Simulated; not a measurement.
Values are calculated unless marked as measured or tabulated.
All-electron atom: Tb III in [Kr] 4d10 4f9 5s1.5 5p6 6s0.5 (fractional occupations, a model configuration). Code: a radial shooting solver on a logarithmic mesh with Libxc functionals. Model: scalar-relativistic Kohn-Sham, LDA (Slater exchange, Perdew-Wang correlation), spin-polarised, spherical densities, point nucleus; open shells are filled with parallel spins first (spin-orbit coupling, left out, can overturn this in heavy ions).

Normalised radial functions P(r) = r R(r), r in bohr:

r          4f up
0.003489  0.0000
0.004729  0.0000
0.006409  0.0000
0.008686  0.0000
0.01177   0.0001
0.01583   0.0002
0.02145   0.0005
0.02907   0.0016
0.0394    0.0046
0.05339   0.0126
0.07236   0.0324
0.09729   0.0758
0.1319    0.1658
0.1787    0.3251
0.2422    0.5597
0.3282    0.8279
0.4448    1.0316
0.6029    1.0738
0.8105    0.9493
1.098     0.7190
1.489     0.4700
2.018     0.2636
2.734     0.1231
3.706     0.0447
4.982     0.0117
6.753     0.0017
9.152     0.0001

4f up: eigenvalue -21.703 eV, 0 radial nodes, <r> = 0.865 bohr, 90 % of the charge inside 1.50 bohr.

Timing: the run behind this took 0.23 s (wall time) on one thread (processor not recorded).
